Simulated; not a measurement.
`N=[C](Cl)[Al]([F])[SiH3]`. Charge 0, multiplicity 1.

Cartesian coordinates in Å:
```
N 1.612 -1.494 -0.918
C 0.795 -1.741 0.007
Cl 0.838 -3.357 0.702
Al -0.533 -0.479 0.752
F -1.525 -0.978 1.965
Si -0.664 1.787 -0.159
H 1.508 -0.534 -1.253
H -0.971 1.731 -1.615
H 0.650 2.472 -0.002
H -1.710 2.593 0.522
```

**Question.** What are the harmonic wavenumbers in cm⁻¹ at PBE0-D4/def2-TZVP (finite differences of forces, unscaled)? (An estimate is asked.)

**Answer.** The program gave: 47i, 25, 63, 125, 143, 211, 311, 365, 414, 462, 462, 524, 790, 850, 869, 874, 934, 935, 1210, 1665, 2205, 2213, 2234, 3447.

**Question.** Is this a minimum?

**Answer.** No: 1 imaginary mode, so it is a saddle point.

Wall times of runs on this molecule (10 atoms): PBE0-D4/def2-TZVP relaxation, 69 s; PBE0-D4/def2-TZVP vibrational analysis, 3.3 min. They ran on 4 threads of Arm Neoverse V1. The hosts were shared, and the program was a development build.
